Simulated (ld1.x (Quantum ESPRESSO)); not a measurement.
**Configuration tests for Bk (TM semilocal)**

* Element: berkelium
* Generator: ld1.x (Quantum ESPRESSO) 7.5
* Type: norm-conserving Troullier–Martins (semilocal form)
* Functional: PBE
* Relativity: scalar-relativistic
* Frozen core: [Rn]
* Valence charge: 11
* Reference configuration: 5f9 6d0 7s2 7p0
* Partial waves: 7s (bound): rc 3.60 bohr; 7p (bound, empty): rc 3.80 bohr; 5f (bound): rc 1.25 bohr; 6d (bound, empty): rc 4.20 bohr
* Local potential: the d channel
* Core correction: none

Energies are relative to the spin-unpolarised reference configuration 5f9 6d0 7s2 7p0; without spin polarisation the order of configurations can differ from experiment.

```tsv
valence configuration	charge	ΔE all-electron (eV)	error AE − PS (meV)
5f9 6d0 7s1 7p0	+1	6.524	+25
5f8 6d1 7s1 7p0	+1	11.468	-294
5f9 6d0 7s0 7p2	0	6.652	+83
5f9 6d1 7s1 7p0	0	3.044	+9.8
5f10 6d0 7s0 7p0	+1	7.278	-180
```

What are ΔE and the potential's error for 5f9 6d0 7s0 7p0?

ΔE = 18.703 eV all-electron; the error (AE − PS) is +249 meV.

What are ΔE and the potential's error for 5f8 6d0 7s0 7p0?

ΔE = 43.305 eV all-electron; the error (AE − PS) is -210 meV.

The calculation behind this took 2 s on one thread (processor not recorded).
